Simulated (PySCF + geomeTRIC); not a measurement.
Species: C₃H₃, SMILES `[C]1=CC1` (charge 0, multiplicity 2).

Task: Give a relaxed geometry from B3LYP-D3(BJ)/def2-TZVP (PySCF + geomeTRIC).

Result: Several could match; the one computed here: the end point of this relaxation (other conformers can exist; outside a Z-matrix the atoms follow the SMILES, hydrogens last).
Bonded distances (Å): C1–C2 1.272, C1–C3 1.485, C2–C3 1.610, C2–H4 1.071, C3–H5 1.087, C3–H6 1.087. Bond angles (°): C2–C1–C3 71.0, C1–C2–C3 60.7, C1–C2–H4 160.8, C3–C2–H4 138.5, C1–C3–C2 48.3, C1–C3–H5 120.4, C1–C3–H6 120.4, C2–C3–H5 118.0, C2–C3–H6 118.0, H5–C3–H6 115.1.
